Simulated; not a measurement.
Reactions of FGeH6NSi (`[NH2][GeH]([F])[SiH3]`).

Calculated with an electronic-structure code (gas phase, PBE0-D4/def2-TZVP geometries, no zero-point term in ΔE). CCSD(T)/CBS adds triple-zeta CCSD(T) − MP2 to the extrapolated MP2 energy (def2 sets, frozen cores). This one scheme is used for every species. Functionals use def2-TZVPP. B3LYP here is the variant with VWN-RPA as its local correlation; programs differ in this. For Ge outer-core shells are correlated without core-valence functions, which leaves a few kJ/mol of doubt a bond. Scalar relativity is left out up to krypton. Each species was taken in one conformer, which may not be the lowest.

```csv
reaction,B3LYP-D4 (eV),CCSD/CBS(def2) (eV)
`[NH2][GeH]([F])[SiH3]` + H₂O → `[OH][GeH]([F])[SiH3]` + NH₃,-0.23,-0.19
`[NH2][GeH]([F])[SiH3]` + `CC(N)S` → `NC(S)C[SiH3]` + `[NH2][GeH2][F]`,0.22,0.18
`[NH2][GeH]([F])[SiH3]` + HCl → `[NH2][GeH]([F])[Cl]` + SiH₄,-0.69,-0.70
`[NH2][GeH]([F])[SiH3]` + H₂ → `[F][GeH2][SiH3]` + NH₃,0.02,0.00
`[NH2][GeH]([F])[SiH3]` + `[AlH3]` → `[F][GeH]([AlH2])[SiH3]` + NH₃,-0.10,-0.07
`[NH2][GeH]([F])[SiH3]` + `O[SiH2][SiH2]O` → `O[SiH2][SiH2]O[SiH3]` + `[NH2][GeH2][F]`,-0.94,-0.96
```

Task: Give the CCSD(T)/CBS values in the same order. (An estimate is asked.)

Result: The calculation gave: -0.18, 0.17, -0.69, 0.05, -0.08, -0.93 eV.

Largest T1 diagnostic: 0.013, for `[F][GeH]([AlH2])[SiH3]`.

Wall times of runs on species here (2 to 14 atoms): PBE0-D4/def2-TZVPP single point (16 runs), 0.05 to 7 s each; PBE0-D4/def2-TZVP vibrational analysis (14 runs), 0.15 s to 4.4 min each. They ran on 2 to 4 threads of various AMD EPYC and Arm Neoverse processors (where recorded). Some hosts were shared, so the times are rough. The program was a development build.
